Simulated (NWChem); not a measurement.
System: CH₇AlO₂; SMILES of its parts CO.[OH][AlH2]

Input file for NWChem:

```
start job
memory heap 200 mb stack 900 mb global 1100 mb
geometry units angstroms noautoz
  Al    -0.630731    -0.894560    -0.010560
  H     -1.234103    -1.307778    -1.435328
  H     -1.536420    -1.060660     1.301028
  O      1.094879    -1.046758     0.165855
  H      1.611306    -1.610239    -0.411905
  C      0.547810     1.912368    -0.060909
  O     -0.624787     1.099569     0.009362
  H      0.429667     2.682485    -0.837131
  H      1.368472     1.226275    -0.301687
  H      0.750635     2.379153     0.913831
  H     -1.337024     1.525025     0.500582
end
basis spherical
  * library def2-svpd
end
dft
  xc xtpss03 ctpss03
  iterations 150
end
task dft gradient
```

Output (shortened):

```
             Northwest Computational Chemistry Package (NWChem) 7.3.0
             --------------------------------------------------------

 C1  symmetry detected

                             Geometry "geometry" -> ""
                             -------------------------

 Output coordinates in angstroms (scale by  1.889725989 to convert to a.u.)

  No.       Tag          Charge          X              Y              Z
 ---- ---------------- ---------- -------------- -------------- --------------
    1 Al                  13.0000    -0.58062073    -1.00624343    -0.03147761
    2 H                    1.0000    -1.20709659    -1.40648618    -1.44996429
    3 H                    1.0000    -1.45088002    -1.22030760     1.29703665
    4 O                    8.0000     1.15185972    -1.11894115     0.10204039
    5 H                    1.0000     1.66813245    -1.65805877    -0.49865002
    6 C                    6.0000     0.52763224     1.82953953    -0.05266860
    7 O                    8.0000    -0.62282388     0.98665133     0.02828908
    8 H                    1.0000     0.37251945     2.61145993    -0.81036185
    9 H                    1.0000     1.35888322     1.16886290    -0.32600352
   10 H                    1.0000     0.74189643     2.28214072     0.92630398
   11 H                    1.0000    -1.33346565     1.38463504     0.54422383

 Effective nuclear repulsion energy (a.u.)     175.2905333152

                                 NWChem DFT Module
                                 -----------------

 Summary of "ao basis" -> "ao basis" (spherical)
 ------------------------------------------------------------------------------
       Tag                 Description            Shells   Functions and Types
 ---------------- ------------------------------  ------  ---------------------
 Al                        def2-svpd                10       24   5s3p2d
 H                         def2-svpd                 4        8   2s2p
 O                         def2-svpd                 9       23   4s3p2d
 C                         def2-svpd                 8       20   4s2p2d

            General Information
            -------------------
          SCF calculation type: DFT
          Wavefunction type:  closed shell.
          No. of atoms     :    11
          No. of electrons :    42
           Alpha electrons :    21
            Beta electrons :    21
          Charge           :     0
          Spin multiplicity:     1
          Use of symmetry is: off; symmetry adaption is: off
          Maximum number of iterations: 150
          AO basis - number of functions:   146
                     number of shells:    64
          Convergence on energy requested:  1.00D-06
          Convergence on density requested:  1.00D-05
          Convergence on gradient requested:  5.00D-04

              XC Information
              --------------
                  TPSS metaGGA Exchange Functional  1.000
             TPSS03 metaGGA Correlation Functional  1.000

             Grid Information
             ----------------
          Grid used for XC integration:  medium
          Radial quadrature: Mura-Knowles
          Angular quadrature: Lebedev.
          Tag              B.-S. Rad. Rad. Pts. Rad. Cut. Ang. Pts.
          ---              ---------- --------- --------- ---------
          Al                  1.25       88          11.0       590
          H                   0.35       45          13.0       434
          O                   0.60       49          11.0       434
          C                   0.70       49          12.0       434
          Grid pruning is: on
          Number of quadrature shells:   550
          Spatial weights used:  Erf1

      Superposition of Atomic Density Guess
      -------------------------------------

 Sum of atomic energies:        -432.30023710

      Non-variational initial energy
      ------------------------------

 Total energy =    -433.762023
 1-e energy   =    -944.225027
 2-e energy   =     335.172471
 HOMO         =      -0.342006
 LUMO         =       0.022692

   convergence    iter        energy       DeltaE   RMS-Dens  Diis-err
 ---------------- ----- ----------------- --------- --------- ---------
 d= 0,ls=0.0,diis     1   -434.9870734679 -6.10D+02  1.55D-02  8.22D-01
 d= 0,ls=0.0,diis     2   -434.6698083831  3.17D-01  8.47D-03  3.89D+00
 d= 0,ls=0.0,diis     3   -435.0815145816 -4.12D-01  1.73D-03  5.62D-02
 d= 0,ls=0.0,diis     4   -435.0851479080 -3.63D-03  6.48D-04  2.21D-02
 d= 0,ls=0.0,diis     5   -435.0871935032 -2.05D-03  1.87D-04  1.65D-03
  Resetting Diis
 d= 0,ls=0.0,diis     6   -435.0873379033 -1.44D-04  5.31D-05  9.62D-05
 d= 0,ls=0.0,diis     7   -435.0873486623 -1.08D-05  2.62D-05  4.81D-06
 d= 0,ls=0.0,diis     8   -435.0873481704  4.92D-07  1.57D-05  9.31D-06
 d= 0,ls=0.0,diis     9   -435.0873492058 -1.04D-06  3.50D-06  4.49D-07
 d= 0,ls=0.0,diis    10   -435.0873492475 -4.16D-08  8.08D-07  1.75D-08

         Total DFT energy =     -435.087349247484
      One electron energy =     -948.255445902346
           Coulomb energy =      381.800126201856
    Exchange-Corr. energy =      -43.922562862164
 Nuclear repulsion energy =      175.290533315170

 Numeric. integr. density =       41.999989159760

                       DFT Final Molecular Orbital Analysis
                       ------------------------------------

 Vector   19  Occ=2.000000D+00  E=-2.655491D-01
              MO Center=  2.3D-01, -1.1D+00,  4.5D-01, r^2= 2.7D+00
   Bfn.  Coefficient  Atom+Function         Bfn.  Coefficient  Atom+Function
  ----- ------------  ---------------      ----- ------------  ---------------
    47      0.375175   4 O  pz               45      0.278270   4 O  px
    50      0.255574   4 O  pz               33      0.253349   3 H  s
    44      0.229095   4 O  s                34      0.178788   3 H  s
    48      0.170094   4 O  px                9     -0.150431   1 Al px
    12     -0.133047   1 Al px                4     -0.122575   1 Al s

 Vector   20  Occ=2.000000D+00  E=-2.522761D-01
              MO Center=  7.1D-01, -1.1D+00, -1.5D-01, r^2= 2.0D+00
   Bfn.  Coefficient  Atom+Function         Bfn.  Coefficient  Atom+Function
  ----- ------------  ---------------      ----- ------------  ---------------
    46      0.470409   4 O  py               49      0.327870   4 O  py
    45      0.251227   4 O  px               25      0.176462   2 H  s
    48      0.161036   4 O  px               47     -0.130376   4 O  pz
    26      0.124299   2 H  s                44      0.107568   4 O  s
    50     -0.096215   4 O  pz               12     -0.094395   1 Al px

 Vector   21  Occ=2.000000D+00  E=-2.231133D-01
              MO Center= -6.2D-01, -1.2D+00, -9.2D-02, r^2= 3.4D+00
   Bfn.  Coefficient  Atom+Function         Bfn.  Coefficient  Atom+Function
  ----- ------------  ---------------      ----- ------------  ---------------
    25      0.300146   2 H  s                47      0.281852   4 O  pz
    33     -0.276751   3 H  s                44      0.214813   4 O  s
    26      0.212407   2 H  s                34     -0.202144   3 H  s
    50      0.187431   4 O  pz               11     -0.179866   1 Al pz
    14     -0.138386   1 Al pz               46     -0.131513   4 O  py

 Vector   22  Occ=0.000000D+00  E=-3.269141D-02
              MO Center= -1.3D+00,  1.4D+00,  5.3D-01, r^2= 4.9D+00
   Bfn.  Coefficient  Atom+Function         Bfn.  Coefficient  Atom+Function
  ----- ------------  ---------------      ----- ------------  ---------------
   103      0.712031   7 O  py              132     -0.635582  10 H  s
    95      0.578672   7 O  s                 5      0.537462   1 Al s
   116     -0.533200   8 H  s                74      0.486207   6 C  s
   102     -0.393175   7 O  px              140     -0.385860  11 H  s
   104      0.348826   7 O  pz              124      0.322550   9 H  s

 Vector   23  Occ=0.000000D+00  E=-5.590547D-03
              MO Center=  6.4D-01, -4.8D-01, -2.0D-01, r^2= 1.0D+01
   Bfn.  Coefficient  Atom+Function         Bfn.  Coefficient  Atom+Function
  ----- ------------  ---------------      ----- ------------  ---------------
    75      2.141681   6 C  s                95     -1.336521   7 O  s
     5      1.048641   1 Al s                 4     -0.991209   1 Al s
    74      0.824256   6 C  s               116     -0.739347   8 H  s
   132     -0.662823  10 H  s                44      0.507020   4 O  s
   124     -0.456691   9 H  s               103     -0.386116   7 O  py

 Vector   24  Occ=0.000000D+00  E= 2.115399D-02
              MO Center=  1.1D+00,  1.1D+00, -2.3D-01, r^2= 1.1D+01
   Bfn.  Coefficient  Atom+Function         Bfn.  Coefficient  Atom+Function
  ----- ------------  ---------------      ----- ------------  ---------------
    75      4.802611   6 C  s                95     -2.126210   7 O  s
    74      2.007594   6 C  s               116     -1.526766   8 H  s
   132     -1.463204  10 H  s               102     -1.305827   7 O  px
     5     -0.976376   1 Al s               124     -0.849255   9 H  s
    44     -0.789202   4 O  s               103     -0.773792   7 O  py

     Multipole analysis of the density
     ---------------------------------

     L   x y z        total         alpha         beta         nuclear
     -   - - -        -----         -----         ----         -------
     0   0 0 0     -0.000000    -21.000000    -21.000000     42.000000

     1   1 0 0      0.193112      0.096556      0.096556     -0.000000
     1   0 1 0      1.662823      0.831411      0.831411      0.000000
     1   0 0 1     -0.059724     -0.029862     -0.029862      0.000000

     2   2 0 0    -24.937911    -66.801163    -66.801163    108.664415
     2   1 1 0     -3.133150     -3.835081     -3.835081      4.537013
     2   1 0 1     -2.410730      0.359790      0.359790     -3.130310
     2   0 2 0    -20.306398   -139.743664   -139.743664    259.180931
     2   0 1 1      1.928612     -0.458889     -0.458889      2.846391
     2   0 0 2    -27.308612    -24.492058    -24.492058     21.675505

            General Information
            -------------------
          SCF calculation type: DFT
          Wavefunction type:  closed shell.
          No. of atoms     :    11
          No. of electrons :    42
           Alpha electrons :    21
            Beta electrons :    21
          Charge           :     0
          Spin multiplicity:     1
          Use of symmetry is: off; symmetry adaption is: off
          Maximum number of iterations: 150
          AO basis - number of functions:   146
                     number of shells:    64
          Convergence on energy requested:  1.00D-06
          Convergence on density requested:  1.00D-05
          Convergence on gradient requested:  5.00D-04

              XC Information
              --------------
                  TPSS metaGGA Exchange Functional  1.000
             TPSS03 metaGGA Correlation Functional  1.000

             Grid Information
             ----------------
          Grid used for XC integration:  medium
          Radial quadrature: Mura-Knowles
          Angular quadrature: Lebedev.
          Tag              B.-S. Rad. Rad. Pts. Rad. Cut. Ang. Pts.
          ---              ---------- --------- --------- ---------
          Al                  1.25       88          11.0       590
          H                   0.35       45          13.0       434
          O                   0.60       49          11.0       434
          C                   0.70       49          12.0       434
          Grid pruning is: on
          Number of quadrature shells:   550
          Spatial weights used:  Erf1

          Convergence Information
          -----------------------
          Convergence aids based upon iterative change in
          total energy or number of iterations.
          Levelshifting, if invoked, occurs when the
          HOMO/LUMO gap drops below (HL_TOL):  1.00D-02
          DIIS, if invoked, will attempt to extrapolate
          using up to (NFOCK): 10 stored Fock matrices.

                    Damping( 0%)  Levelshifting(0.5)       DIIS
                  --------------- ------------------- ---------------
          dE  on:    start            ASAP                start
          dE off:    2 iters        150 iters           150 iters

                            NWChem DFT Gradient Module
                            --------------------------

  charge          =   0.00
  wavefunction    = closed shell

                         DFT ENERGY GRADIENTS

    atom               coordinates                        gradient
                 x          y          z           x          y          z
   1 Al     -1.097214  -1.901524  -0.059484    0.011601   0.002258   0.000657
   2 H      -2.281082  -2.657873  -2.740035   -0.000305  -0.000465  -0.000761
   3 H      -2.741766  -2.306047   2.451044   -0.000170  -0.000038   0.000580
   4 O       2.176699  -2.114492   0.192828   -0.006135  -0.002825  -0.005793
   5 H       3.152313  -3.133277  -0.942312   -0.004916   0.004740   0.005045
   6 C       0.997080   3.457328  -0.099529   -0.013338  -0.008393   0.000574
   7 O      -1.176966   1.864501   0.053459    0.006275   0.007559   0.002516
   8 H       0.703960   4.934944  -1.531362    0.000964  -0.000165   0.000764
   9 H       2.567917   2.208831  -0.616057   -0.000333  -0.000180   0.000909
  10 H       1.401981   4.312621   1.750461    0.000781  -0.000212  -0.000982
  11 H      -2.519885   2.616581   1.028434    0.005576  -0.002279  -0.003510
```

Level: TPSS/def2-SVPD. All runs use the structure optimised with PBE0/def2-SVP.
